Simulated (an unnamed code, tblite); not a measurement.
Complexes of Pt with 8 d electrons: gap (eV) at several levels, gas phase, relaxed structures; the unnamed code, xTB through tblite. Core potentials for Pt in the def2 sets, no spin–orbit coupling. Singlets are spin-restricted. Names give formal oxidation states. The structures are stationary points that may keep the symmetry of their start. Remarks come from the PBE and PBE0 runs and from stability tests at other levels; not every state was tested.

| species | state | geometry | GFN1-xTB | GFN2-xTB | r2SCAN-D4/def2-TZVP | PBE0-D4/def2-SVP | PBE0-D4/def2-TZVP | remarks |
| --- | --- | --- | --- | --- | --- | --- | --- | --- |
| trans-PtMe2(CNMe)2 (C6H12N2Pt) | singlet | PBE0-D4/def2-SVP | 2.46 | 1.92 | 3.18 | 4.66 | 4.69 | – |
| trans-PtH(phosphinine)2Cl (C10H11ClP2Pt) | singlet | PBE-D4/def2-SVP | 2.34 | 1.60 | 2.54 | 4.07 | 4.20 | restricted SCF unstable in HF |
| Pt(S2CMe)2 (C4H6PtS4) | singlet | PBE0-D4/def2-SVP | 1.74 | 1.41 | 1.95 | 3.60 | 3.58 | – |

Q: Estimate the column for PBE-D4/def2-TZVP.

A: trans-PtMe2(CNMe)2 (C6H12N2Pt) 2.88; trans-PtH(phosphinine)2Cl (C10H11ClP2Pt) 2.23; Pt(S2CMe)2 (C4H6PtS4) 1.68.

Over the 3 species that have every level, the mean is 2.18 at GFN1-xTB, 1.64 at GFN2-xTB, 2.26 at PBE-D4/def2-TZVP, 2.56 at r2SCAN-D4/def2-TZVP, 4.11 at PBE0-D4/def2-SVP, 4.16 at PBE0-D4/def2-TZVP. Orbital gaps grow with the share of exact exchange and aren't one observable across functionals.

Cost: PBE-D4/def2-SVP relaxation in the unnamed code (25 atoms), 1.9 min on 6 threads. The hosts were shared, so the times are rough. The unnamed code was a development build.
